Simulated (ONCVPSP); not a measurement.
**Configuration tests for N (Z = 7) (ONCV)**

N, optimised norm-conserving Vanderbilt (ONCV), made with ONCVPSP 4.0.1 (PBE, scalar-relativistic). Core [He], reference 2s2 2p3. Waves: 2s: rc 1.15 bohr, ncon 4, nbas 7, qcut 4.9 1/bohr, 2 projectors, debl 3.4 Ha; 2p: rc 2.10 bohr, ncon 4, nbas 8, qcut 7.8 1/bohr, 2 projectors, debl 2.8 Ha; d scattering state at 0.34 Ha: rc 1.80 bohr, ncon 3, nbas 7, qcut 6.1 1/bohr, 1 projector. Local part: polynomial inside 1.10 bohr (lpopt 1, dvloc0 6 Ha). Core correction: none.

Energies are relative to the spin-unpolarised reference configuration 2s2 2p3; without spin polarisation the order of configurations can differ from experiment. Not all tests gave a result: 1 of 4 tests not solved or not reliable.

| valence configuration | charge | ΔE all-electron (eV) | error AE − PS (meV) |
| --- | --- | --- | --- |
| 2s2 2p2 | +1 | 13.591 | +55 |
| 2s2 2p1 | +2 | 42.445 | +438 |
| 2s2 2p0 | +3 | 89.527 | +1682 |

Levels in the configuration 2s2 2p0:

| level | all-electron (eV) | pseudo (eV) |
| --- | --- | --- |
| 2s | -68.125 | -67.280 |

Run time: the ONCVPSP run behind this took 2.1 s on one thread (processor not recorded).
